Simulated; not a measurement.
The numbers below are computed, except where a source is named.
All-electron atom: the hassium ion Hs2+ in [Rn] 5f14 6d5.25 7s0.75 (fractional occupations, a model configuration). Code: a radial shooting solver on a logarithmic mesh with Libxc functionals. Model: Dirac Kohn-Sham, PBE, spin-unpolarised, spherical densities, point nucleus; open shells are shared between the two j in proportion to 2j + 1.

Unscreened Slater integrals over Kohn-Sham orbitals (cm^-1). Large and small components are both included.

\begin{tabular}{lr}
integral & value \\ \hline
F0(6d5/2,6d5/2) & 101600 \\
F2(6d5/2,6d5/2) & 53991 \\
F4(6d5/2,6d5/2) & 36005 \\
F0(6d5/2,7s1/2) & 87060 \\
G2(6d5/2,7s1/2) & 33810 \\
F0(6d5/2,6d3/2) & 104690 \\
F2(6d5/2,6d3/2) & 55480 \\
G2(6d5/2,6d3/2) & 55235 \\
G4(6d5/2,6d3/2) & 36880 \\
F0(6d5/2,5f7/2) & 127620 \\
F2(6d5/2,5f7/2) & 36838 \\
F4(6d5/2,5f7/2) & 18164 \\
G1(6d5/2,5f7/2) & 13547 \\
G3(6d5/2,5f7/2) & 11712 \\
G5(6d5/2,5f7/2) & 9301.5 \\
F0(7s1/2,7s1/2) & 79042 \\
F0(7s1/2,6d3/2) & 88685 \\
G2(7s1/2,6d3/2) & 30686 \\
F0(7s1/2,5f7/2) & 100220 \\
G3(7s1/2,5f7/2) & 4820.5 \\
F0(6d3/2,6d3/2) & 108140 \\
F2(6d3/2,6d3/2) & 57518 \\
F0(6d3/2,5f7/2) & 134810 \\
F2(6d3/2,5f7/2) & 41571 \\
G3(6d3/2,5f7/2) & 14311 \\
G5(6d3/2,5f7/2) & 11257 \\
F0(5f7/2,5f7/2) & 243960 \\
F2(5f7/2,5f7/2) & 123440 \\
F4(5f7/2,5f7/2) & 81833 \\
F6(5f7/2,5f7/2) & 60613 \\
\end{tabular}

The run behind this took 0.23 s on one thread (processor not recorded).
